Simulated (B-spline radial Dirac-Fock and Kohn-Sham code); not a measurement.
Method: configuration-average Dirac-Fock orbitals. Computed with an atomic code on a B-spline grid.

Question: This computed X-ray form factor belongs to an atom or ion in its tabulated ground configuration. Which?

```csv
sin θ/λ (Å⁻¹),f₀
0.15,21.958
0.54,21.462
0.79,20.872
1.14,19.745
1.66,17.611
2,16.062
2.41,14.184
2.91,12.052
3.5,9.938
```

Answer: Bk⁷⁵⁺, with 22 electrons in [Ar] 3d4. f₀ tends to the number of electrons as s goes to zero, which the first rows give only roughly, and the rate of fall reflects the nuclear charge, 97.

Question: This computed X-ray form factor belongs to an atom or ion in its tabulated ground configuration. Which?

```
sin θ/λ (Å⁻¹)      f₀
         0.14  74.791
         0.18  72.859
         0.26  68.122
         0.32  64.146
         0.73  41.525
         1.34  25.009
            2  16.358
         3.67   8.922
         4.49   6.638
```

Answer: Fr⁹⁺, with 78 electrons in [Xe] 4f14 5d10. f₀ tends to the number of electrons as s goes to zero, which the first rows give only roughly, and the rate of fall reflects the nuclear charge, 87.

Question: This computed X-ray form factor belongs to an atom or ion in its tabulated ground configuration. Which?

```
sin θ/λ (Å⁻¹)      f₀
          0.1  16.957
          0.4  16.326
          0.9  14.008
          1.4  11.144
          1.8   9.153
            2   8.345
          3.5   5.219
            5   3.461
            6   2.546
```

Answer: Ce⁴¹⁺, with 17 electrons in [Ne] 3s2 3p5. f₀ tends to the number of electrons as s goes to zero, which the first rows give only roughly, and the rate of fall reflects the nuclear charge, 58.
